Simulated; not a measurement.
Consider the cleavage of the Zn–Si bond: `C[SiH](F)[ZnH]` + `NCF` → `FC[NH][ZnH]` + `C[SiH2]F`.

Isolated molecules relaxed with PBE0-D4/def2-TZVP; ΔE leaves out vibrations. CCSD(T)/CBS adds triple-zeta CCSD(T) − MP2 to the extrapolated MP2 energy (def2 sets, frozen cores). DFT in def2-TZVPP. Scalar relativity is left out up to krypton. One conformer a species, not always the lowest.

```tsv
species	PBE energy (Eh)
`C[SiH](F)[ZnH]`	-2209.39874
`NCF`	-194.97575
`FC[NH][ZnH]`	-1974.09859
`C[SiH2]F`	-430.27736
```

Problem. Work out ΔE.

Solution. ΔE = (-1974.09859) + (-430.27736) − (-2209.39874) − (-194.97575) = -0.00146 Eh = -3.8 kJ/mol. CCSD(T)/CBS gives -21.1 kJ/mol.

Largest T1 diagnostic among the species: 0.015.

In def2-TZVPP, CCSD(T) changes the Hartree–Fock value by −5.2 kJ/mol (the triples alone add −0.8 kJ/mol) and MP2 changes it by −13.3 kJ/mol.

Wall times of runs on species here: PBE0-D4/def2-TZVP vibrational analysis (2 runs), 32 to 59 s each. They ran on 2 threads of AMD EPYC 7R13 or Arm Neoverse V2. Shared hosts; development build.
